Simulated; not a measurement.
Values are calculated unless marked as measured or tabulated.
All-electron atom: Th4+ in [Rn]. Code: a radial shooting solver on a logarithmic mesh with Libxc functionals. Model: non-relativistic Kohn-Sham, PBE, spin-unpolarised, spherical densities, point nucleus; relativity is left out, which matters for an element this heavy.

Unscreened Slater integrals over Kohn-Sham orbitals (eV).

F0(6p,6p): 13.128
F2(6p,6p): 7.2655
F0(6p,6s): 13.717
G1(6p,6s): 9.4884
F0(6p,5d): 15.953
F2(6p,5d): 5.2834
G1(6p,5d): 1.4362
G3(6p,5d): 1.4300
F0(6p,5p): 16.201
F2(6p,5p): 4.7576
G0(6p,5p): 0.82463
G2(6p,5p): 1.1457
F0(6s,6s): 14.427
F0(6s,5d): 17.261
G2(6s,5d): 2.0227
F0(6s,5p): 17.567
G1(6s,5p): 1.3226
F0(5d,5d): 26.603
F2(5d,5d): 14.164
F4(5d,5d): 9.6584
F0(5d,5p): 28.031
F2(5d,5p): 14.892
G1(5d,5p): 18.866
G3(5d,5p): 11.932
F0(5p,5p): 29.764
F2(5p,5p): 16.134

Timing: the run behind this took 0.12 s on one thread (processor not recorded).
